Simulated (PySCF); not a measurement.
Input file for PySCF: R-HF/STO-3G on BFH4O (SMILES BF.O), a point of a bond scan (R = 1.858 Å).

```python
from pyscf import gto, scf, dft, mp
from pyscf.data.elements import chemcore

mol = gto.M(
    atom='''
    B    -0.69712148    0.24214872    0.15347662
    H    -0.93346097    0.39114783    1.32104340
    H    -1.54976694   -0.17853158   -0.57952617
    F     0.45566490    1.49254353   -0.59513756
    O     0.34632678   -1.19622151    0.24625223
    H     1.12413546   -0.97129229    0.77640151
    H     0.66293638   -1.39759941   -0.64584812
    ''',
    basis='sto-3g',
    charge=0, spin=0, verbose=3, max_memory=1800)
mf = scf.RHF(mol)
mf.conv_tol = 1e-8
mf.max_cycle = 100
mf.kernel()
if not mf.converged:
    mf = mf.newton().run(mf.mo_coeff, mf.mo_occ)
```

The log:

```
converged SCF energy = -198.481051659711
```

The run converged.

Cost: roughly 0.20 core-seconds.
